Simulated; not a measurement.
Values are calculated unless marked as measured or tabulated.
All-electron atom: La4+ in [Kr] 4d10 5s2 5p5. Code: a radial shooting solver on a logarithmic mesh with Libxc functionals. Model: Dirac Kohn-Sham, AM05, spin-unpolarised, spherical densities, point nucleus; open shells fill j = l - 1/2 first.

Radial electron density D(r) = 4 pi r^2 rho(r):

| r (bohr) | D(r) (e/bohr) |
|---|---|
| 0.004042 | 23.41 |
| 0.005348 | 33.57 |
| 0.007075 | 45.92 |
| 0.009287 | 58.69 |
| 0.01229 | 69.95 |
| 0.01626 | 75.81 |
| 0.02134 | 74.45 |
| 0.02824 | 68.68 |
| 0.03736 | 67.24 |
| 0.04904 | 77.27 |
| 0.06489 | 93.37 |
| 0.08517 | 96.31 |
| 0.1127 | 80.67 |
| 0.1491 | 71.57 |
| 0.1957 | 81.69 |
| 0.259 | 77.05 |
| 0.3426 | 44.76 |
| 0.4497 | 29.49 |
| 0.595 | 34.44 |
| 0.7873 | 26.28 |
| 1.033 | 12.93 |
| 1.367 | 7.874 |
| 1.795 | 5.101 |
| 2.375 | 1.739 |
| 3.142 | 0.2453 |
| 4.124 | 0.01318 |
| 5.457 | 0.0001713 |

D(r) has 4 maxima, at r = 0.0176, 0.0774, 0.219, 0.609 bohr, and minima at 0.0342, 0.144, 0.446 bohr, inside which lie 2.03, 11.20, 28.93 electrons.

Time and hardware: the run behind this took 0.19 s of wall time on one thread (processor not recorded).
